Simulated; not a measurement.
Methanethiol in a triplet state, at a fixed geometry. Its ground state is a singlet, and whether this is the lowest triplet solution was not checked. The input:
Input:
```yaml
crystal:
  periodic: [false, false, false]
  atoms:
    - {symbol: C, position_ang: [-0.50390000, -0.01360000, 0.01140000]}
    - {symbol: S, position_ang: [1.12520000, 0.78930000, -0.10180000]}
    - {symbol: H, position_ang: [-0.59580000, -0.52580000, 0.96380000]}
    - {symbol: H, position_ang: [-1.23950000, 0.78140000, -0.05410000]}
    - {symbol: H, position_ang: [-0.63110000, -0.70500000, -0.81550000]}
    - {symbol: H, position_ang: [1.84520000, -0.32630000, -0.00380000]}
basis:
  gaussian:
    orbitals: def2-SVP
magnetization: {spin_polarized: true, initial_magnetization: 2}
correlation: {method: ccsd_t}
scf: {lower_state_search: off}
```

### Question
What T1 diagnostic does CCSD(T)/def2-SVP give?

### Answer
0.038

### Question
Estimate the number of basis functions that CCSD(T)/def2-SVP returns for this input.

### Answer
52

### Question
Estimate the total energy that CCSD(T)/def2-SVP returns for this input.

### Answer
-437.6825 Eh

### Question
Predict the MP2 correlation energy from CCSD(T)/def2-SVP.

### Answer
-0.2692 Eh

### Question
Give the SCF-reference <S^2> at the level CCSD(T)/def2-SVP.

### Answer
2.022
